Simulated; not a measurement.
Reactions of `[AlH2][CH]=CCl`.

Gas-phase electronic energies from the program, PBE0-D4/def2-TZVP geometries. CCSD(T)/CBS adds triple-zeta CCSD(T) − MP2 to the extrapolated MP2 energy (def2 sets, frozen cores). This one scheme is used for every species, atoms too. Double bonds are as drawn, so ΔE can hold a change between cis and trans. DFT in def2-TZVPP. Open shells (•) are unrestricted, without spin–orbit coupling. Spin–orbit coupling would lower the free atoms: a little for Al, C, Cl. Bonds to Se are less sure, by a few kJ/mol each and by 10 to 20 or more in all where they break to atoms, as the def2 sets lack core-valence functions. Scalar relativity is left out up to krypton. Each species was taken in one conformer, which may not be the lowest. Close contacts that the SMILES don't draw, and that count in the energies: Al···F 1.99 Å in `[F][Al]([F])[S][AlH2]`.

```
                                                                   reaction  HF/CBS(def2) (kJ/mol)  MP2/CBS(def2) (kJ/mol)  CCSD/CBS(def2) (kJ/mol)  r2SCAN-D4 (kJ/mol)  CCSD(T)/CBS(def2) (kJ/mol)
`[AlH2]/[CH]=C/Cl` + `[F][Al]([F])[SH]` → `[F][Al]([F])[S][AlH2]` + `C=CCl`                   -118                    -131                     -128                -131                        -129
                               `[AlH2]/[CH]=C/Cl` → Al• + 2 C• + Cl• + 4 H•                   2004                    2762                     2667                2732                        2713
                        `[AlH2]/[CH]=C/Cl` + H₂Se → `[AlH2][SeH]` + `C=CCl`                   -113                    -111                     -111                -107                        -110
          `[AlH2]/[CH]=C/Cl` + `[NH2][AlH2]` → `[AlH2][NH][AlH2]` + `C=CCl`                    -83                     -78                      -80                 -75                         -79
                        `[AlH2]/[CH]=C/Cl` + CH₃OH → `CO/C=C/Cl` + `[AlH3]`                     77                      96                       88                  83                          89
     `[AlH2]/[CH]=C/Cl` + `C[Si](O)(F)F` → `C[Si](F)(F)[O][AlH2]` + `C=CCl`                   -164                    -145                     -150                -141                        -146
               `[AlH2]/[CH]=C/Cl` + `[SiH3]S` → `[AlH2][S][SiH3]` + `C=CCl`                   -108                    -110                     -108                -106                        -108
                             `[AlH2]/[CH]=C/Cl` + H₂ → `C=[CH][AlH2]` + HCl                    -86                     -54                      -69                 -50                         -62
                           `[AlH2]/[CH]=C/Cl` + H–F → `F/C=C/Cl` + `[AlH3]`                     93                     134                      117                 108                         120
                       `[AlH2]/[CH]=C/Cl` + `CC` → `CC/C=[CH]/[AlH2]` + HCl                    -18                     -17                      -20                  -9                         -18
```

Largest T1 diagnostic: 0.018, for Al•.

Wall-clock times of runs on species here (2 to 14 atoms): PBE0-D4/def2-TZVPP single point (22 runs), 0.05 to 4.7 s each; r2SCAN-D4/def2-TZVPP single point (22 runs), 0.2 to 8 s each; PBE0-D4/def2-TZVP relaxation (22 runs), 0.15 to 48 s each; CCSD(T)/def2-TZVPP single point (22 runs), 0.1 s to 3.8 min each; PBE0-D4/def2-TZVP vibrational analysis (19 runs), 0.15 s to 2.5 min each. They ran on 2 to 4 threads of various AMD EPYC, Arm Neoverse and Intel Xeon processors (where recorded). Some hosts were shared, and the program was a development build.
